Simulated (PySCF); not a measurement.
## Exact mass, isotope pattern and composition

Species: 3-nitrotoluene, `Cc1cccc([N+](=O)[O-])c1`.

Calculated from isotope tables alone.

Q: What are the average molar mass and the monoisotopic mass?

A: For C7H7NO2, with standard atomic weights, 7 × 12.011 + 1 × 14.007 + 2 × 15.999 + 7 × 1.008 = 137.138 g/mol. From the most abundant isotopes (12C, 14N, 16O, 1H), 7 × 12.000000 + 1 × 14.003074 + 2 × 15.994915 + 7 × 1.007825 = 137.0477 u.

Q: Work out the cluster of the molecular ion M+•, one line a nominal mass.

A: 
```tsv
nominal mass	m/z (centroid)	relative intensity
137	137.0471	100.0
138	138.0502	8.1
139	139.0522	0.7
```

Lines under 0.1 % of the tallest are left out. One electron mass, 0.00055 u, is taken off.

Q: Which m/z would the protonated, sodiated and deprotonated molecule have?

A: [M+H]+ 138.0550, [M+Na]+ 160.0369, [M−H]− 136.0404, for the monoisotopic species (arithmetic only; whether such ions form is another matter).

Q: Count the protons, neutrons and electrons of the monoisotopic species, and give its exact less its nominal mass.

A: 72 protons, 65 neutrons and 72 electrons; 137.0477 − 137 = +0.0477 u.

Q: What share of all molecules is the monoisotopic species?

A: 0.9893^7 × 0.99632 × 0.99757^2 × 0.999885^7 = 91.88 %.

The TDDFT CAM-B3LYP/def2-SVPD run behind this (17 atoms in its input) took 53 s of wall time on one thread of Arm Neoverse V2, with a peak memory of 1.5 GiB. The host was shared with other jobs.
